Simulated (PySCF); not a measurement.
## Correlation energy of Mg (magnesium, neutral)

[Ne] 3s1 3d1, high-spin 3D determinant (an excited configuration). All numbers are calculated (PySCF 2.14, scalar relativity by spin-free X2C-1e, in aug-cc-pCVTZ-DK with one added diffuse shell each of s, p, d, f type (9s8p6d4f, 91 functions)). Frozen: 1s2; 10 electrons correlated.

```csv
level,correlation energy (mhartree)
CCSD,-271.84
(T),-2.28
CCSD(T),-274.12
```

Diagnostics: T1 = 0.012, D1 = 0.0501, largest double amplitude 0.056.

The outer electron is Rydberg-like, and this basis confines it to a smaller radius and binds it less than a complete one would.

Cost of the coupled-cluster step: 55 s of wall time on 1 thread of Neoverse-V1 (shared host), for 10 correlated electrons.
